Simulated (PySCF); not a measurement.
Someone meant to run PySCF with CAMB3LYP/6-31G, TDA on C$_{2}$H$_{7}$NSi (SMILES CN(C)[SiH]), singlet, at a GFN2-xTB geometry.

Here is a job for PySCF.
```python
from pyscf import gto, scf, dft, tdscf

mol = gto.M(
    atom='''
Si   -1.200601    0.245983    0.796325
H    -1.904151    1.083165   -0.221202
N     0.215217   -0.051973   -0.125875
C     1.281674   -0.850780    0.409531
C     0.507150    0.418173   -1.454439
H     1.465959   -1.730905   -0.219430
H     2.214846   -0.275623    0.460116
H     1.023684   -1.185963    1.411659
H     1.417227    1.031091   -1.457890
H     0.667893   -0.425060   -2.137842
H    -0.316516    1.018982   -1.833386
''',
    basis='6-31g',
    charge=0,
    spin=0,
    verbose=4,
)

mf = dft.RKS(mol)
mf.xc = 'camb3lyp'
mf.kernel()
td = mf.TDA()
td.nstates = 5
td.analyze()
td.kernel()
```

It wrote (shortened):

```
direct_scf = True
direct_scf_tol = 1e-13
XC library pyscf.dft.libxc version 7.1.2
    S. Lehtola, C. Steigemann, M. J. T. Oliveira, and M. A. L. Marques,  SoftwareX 7, 1–5 (2018)
XC functionals = camb3lyp
    T. Yanai, D. P. Tew, and N. C. Handy,  Chem. Phys. Lett. 393, 51 (2004)
radial grids:
    Treutler-Ahlrichs [JCP 102, 346 (1995); DOI:10.1063/1.469408] (M4) radial grids

becke partition: Becke, JCP 88, 2547 (1988); DOI:10.1063/1.454033
pruning grids: <function nwchem_prune>
grids dens level: 3
symmetrized grids: False
atomic radii adjust function: <function treutler_atomic_radii_adjust>
small_rho_cutoff = 0
Set gradient conv threshold to 3.16228e-05
Initial guess from minao.
tot grids = 129976
init E= -424.79553039592
  HOMO = -0.230811387167116  LUMO = -0.0756807489609908  gap/eV = 4.22132
cycle= 1 E= -424.468790885391  delta_E= 0.327  |g|= 0.198  |ddm|=  2.9
  HOMO = -0.264935388647239  LUMO = -0.00285832438697531  gap/eV = 7.13148
cycle= 2 E= -424.467727098527  delta_E= 0.00106  |g|= 0.227  |ddm|= 0.372
  HOMO = -0.264214068729269  LUMO = -0.0108237072151776  gap/eV = 6.89510
cycle= 3 E= -424.479744090045  delta_E= -0.012  |g|= 0.0408  |ddm|= 0.219
  HOMO = -0.265838831859791  LUMO = -0.0100063581731475  gap/eV = 6.96156
cycle= 4 E= -424.480106039126  delta_E= -0.000362  |g|= 0.0118  |ddm|= 0.0428
  HOMO = -0.266060384129203  LUMO = -0.0100885463556331  gap/eV = 6.96535
cycle= 5 E= -424.480141710092  delta_E= -3.57e-05  |g|= 0.00129  |ddm|= 0.0122
  HOMO = -0.265902774772913  LUMO = -0.00999680248018819  gap/eV = 6.96356
cycle= 6 E= -424.48014239625  delta_E= -6.86e-07  |g|= 0.000197  |ddm|= 0.00311
  HOMO = -0.265910431644924  LUMO = -0.0100065162826641  gap/eV = 6.96350
cycle= 7 E= -424.48014242509  delta_E= -2.88e-08  |g|= 4.19e-05  |ddm|= 0.000866
  HOMO = -0.265917069126711  LUMO = -0.0100108375607397  gap/eV = 6.96356
cycle= 8 E= -424.480142426381  delta_E= -1.29e-09  |g|= 1.14e-05  |ddm|= 0.000162
  HOMO = -0.265915315578184  LUMO = -0.0100091847731985  gap/eV = 6.96356
cycle= 9 E= -424.480142426456  delta_E= -7.55e-11  |g|= 4.81e-06  |ddm|= 3.17e-05
  HOMO = -0.265916257739502  LUMO = -0.010009723845934  gap/eV = 6.96357
Extra cycle  E= -424.48014242646  delta_E= -3.87e-12  |g|= 4.23e-06  |ddm|= 1.16e-05
converged SCF energy = -424.48014242646
Traceback (most recent call last):
  File "input.py", line 28, in <module>
  File "site-packages/pyscf/tdscf/rhf.py", line 416, in analyze
TypeError: unsupported operand type(s) for *: 'NoneType' and 'float'
```

Task: What went wrong, and how is it mended?

Result: td.analyze() was called ahead of td.kernel(). The run stops with an error: `TypeError: unsupported operand type(s) for *: 'NoneType' and 'float'`. Mend: kernel first.
```diff
 td.nstates = 5
+td.kernel()
 td.analyze()
-td.kernel()
```
The mended run converges to -424.48014 Eh.
